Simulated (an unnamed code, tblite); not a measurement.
Cost and result up the ladder for [OsCp(CO)2(PF3)]+ (C7H5F3O2OsP⁺) (19 atoms). The state is a singlet with charge 1. Geometry: PBE-D4/def2-SVP.

Cartesian coordinates in Å:
```
Os 0.053 -0.253 0.421
C -0.998 0.996 -1.192
C -1.869 -0.076 -0.819
C -1.224 -1.325 -1.140
C 0.048 -1.010 -1.747
C 0.196 0.412 -1.774
H -1.212 2.068 -1.096
H -2.861 0.034 -0.359
H -1.651 -2.327 -1.011
H 0.779 -1.738 -2.125
H 1.046 0.963 -2.197
C 1.257 -1.624 1.024
O 1.964 -2.485 1.318
C -0.900 -0.336 2.087
O -1.534 -0.391 3.047
P 1.403 1.368 1.220
F 2.846 1.484 0.570
F 1.768 1.383 2.760
F 0.889 2.856 1.013
```

The unnamed code on 6 threads of Intel Xeon on a shared host; xTB runs through tblite on one thread. Times are rough, summed over both states, and most runs start from the orbitals of an earlier one. PBE0-D4/def2-SVP serves as the yardstick here, not as an exact answer. The other state is a triplet at its own geometry.

In the def2 sets Os takes a core potential; there is no spin–orbit coupling. The xTB rows come from tblite. Correlated methods freeze 17 core orbitals; core or outer-core shells of Os are correlated, in sets that lack core-valence functions.

xTB has no spin-polarisation term.

```
           level  functions  wall time  triplet − singlet (eV)  difference from PBE0-D4/def2-SVP (eV)
        GFN2-xTB         71          –                    1.76                                  -1.27
        GFN1-xTB         76          –                    2.36                                  -0.67
 PBE-D4/def2-SVP        243       22 s                    2.87                                  -0.16
PBE0-D4/def2-SVP        243       39 s                    3.03                                   0.00
    MP2/def2-SVP        243       44 s                    3.81                                   0.78
```

Wall times with 19 atoms in the input: PBE-D4/def2-SVP single point in the unnamed code (2 runs), 7.5 to 14 s each on 6 threads; PBE0-D4/def2-SVP single point in the unnamed code (2 runs), 15 to 24 s each on 6 threads; MP2/def2-SVP single point in the unnamed code (2 runs), 15 to 29 s each on 6 threads. They ran on Intel Xeon at 2.5 GHz. The machines were shared with other jobs. The unnamed code was a development build.
